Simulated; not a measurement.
`C[N](C)[Sn]([F])([F])[F]` + H₂ → `[F][SnH]([F])[F]` + `CNC`  (hydrogenolysis of the Sn–N bond)

Isolated molecules relaxed with PBE0-D4/def2-TZVP; ΔE leaves out vibrations. CCSD(T)/CBS adds triple-zeta CCSD(T) − MP2 to the extrapolated MP2 energy (def2 sets, frozen cores). This one scheme is used for every species. Functionals use def2-TZVPP. Elements past krypton have def2 core potentials. For Sn outer-core shells are correlated without core-valence functions, which leaves a few kJ/mol of doubt a bond. Each species was taken in one conformer, which may not be the lowest.

**Question.** Is it downhill or uphill in electronic energy at CCSD(T)/CBS, and by how much? (Best estimate.)

**Answer.** The calculation gave: Downhill: ΔE = -12.9 kJ/mol.

**Question.** What do these levels give: B97M-V, r2SCANh-D4, BHLYP-D4, B2PLYP, PBE, r2SCANh, BHLYP, MP2/def2-SVP, CCSD/def2-TZVPP, SCS-MP2/def2-QZVPP, MP2/CBS(def2), CCSD/CBS(def2)? (Estimate.)

**Answer.** The program gave: B97M-V -34.2, r2SCANh-D4 -23.7, BHLYP-D4 -27.9, B2PLYP -26.4, PBE -30.8, r2SCANh -26.7, BHLYP -42.1, MP2/def2-SVP -14.5, CCSD/def2-TZVPP -25.7, SCS-MP2/def2-QZVPP -13.3, MP2/CBS(def2) -4.1, CCSD/CBS(def2) -20.4 kJ/mol.

Largest T1 diagnostic among the species: 0.015.

Leaving LDA and LC-ωPBE aside and taking each functional with its dispersion term where it has one, the values, not all of them listed here, spread over 19.5 kJ/mol, from B97M-V to BLYP-D4. The D4 term adds +15.3 kJ/mol with B3LYP and +8.6 kJ/mol with PBE0; it sums over pairs of atoms, weighted by their polarisabilities, and B3LYP, whose exchange is more repulsive, gets the larger term. In def2-TZVPP, CCSD(T) changes the Hartree–Fock value by +33.3 kJ/mol (the triples alone add +7.4 kJ/mol) and MP2 changes it by +42.1 kJ/mol.

B3LYP here is the variant with VWN-RPA as its local correlation; programs differ in this.

Wall-clock times of runs on species here (2 to 13 atoms): CCSD(T)/def2-QZVPP single point, 0.15 s on 2 threads; CCSD(T)/def2-SVP single point (4 runs), 0.1 to 11 s each on 2 threads, plus one NVIDIA H100 GPU for one of the runs; LC-wPBE/def2-TZVPP single point, 8 s on one NVIDIA H100 GPU, with 2 threads; PBE0-D4/def2-TZVP vibrational analysis (4 runs), 0.15 s to 1.9 min each on 2 threads, plus one NVIDIA H100 GPU for one of the runs. The processor was AMD EPYC 7R13 (where recorded). Some hosts and some GPUs were shared, so the times are rough. The program was a development build.
